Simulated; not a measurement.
`CO[SiH](F)S[SiH2]Cl` → `CO[SiH](F)S` + `[SiH]Cl`  (silylene formation by 1,1-elimination)

Program: an electronic-structure code. Geometries: PBE0-D4/def2-TZVP. ΔE: electronic, gas phase. CCSD(T)/CBS is the MP2 limit (def2-TZVPP, def2-QZVPP) plus CCSD(T) − MP2 in def2-TZVPP, frozen cores. This one scheme is used for every species. Functionals use def2-TZVPP. B3LYP here is the variant with VWN-RPA as its local correlation; programs differ in this. Each species was taken in one conformer, which may not be the lowest.

```csv
level,ΔE (eV),difference from CCSD(T)/CBS
PBE-D4,2.72,-0.04
r2SCAN-D4,2.93,0.17
B3LYP-D4,2.66,-0.10
ωB97M-V,2.67,-0.09
r2SCAN,2.89,0.13
HF/def2-TZVPP,2.54,-0.22
HF/def2-QZVPP,2.54,-0.22
MP2/def2-QZVPP,2.98,0.22
SCS-MP2/def2-QZVPP,2.82,0.06
HF/CBS(def2),2.54,-0.22
CCSD(T)/CBS,2.76,0
```

Largest T1 diagnostic among the species: 0.013.

From PBE to PBE0 (25 % exact exchange), in def2-TZVPP and without D4, ΔE moves by +0.15 eV. The D4 term adds +0.23 eV with B3LYP and +0.13 eV with PBE0; it sums over pairs of atoms, weighted by their polarisabilities, and B3LYP, whose exchange is more repulsive, gets the larger term. In def2-TZVPP, CCSD(T) changes the Hartree–Fock value by +0.13 eV (the triples alone add +0.05 eV) and MP2 changes it by +0.38 eV.

CCSD(T)/CBS has its own doubt, a few kJ/mol and more with outer-core shells, so smaller differences from it don't rank the levels.

Wall-clock times of runs on species here (3 to 13 atoms): PBE-D4/def2-TZVPP single point (3 runs), 1.2 to 7 s each on 2 to 4 threads, plus one NVIDIA H100 GPU for one of the runs; PBE0-D4/def2-TZVP vibrational analysis (2 runs), 11 s to 2.4 min each on 2 to 4 threads. They ran on AMD EPYC 7R13 or Intel Xeon at 2.8 GHz (where recorded). Some hosts and some GPUs were shared, and the program was a development build.
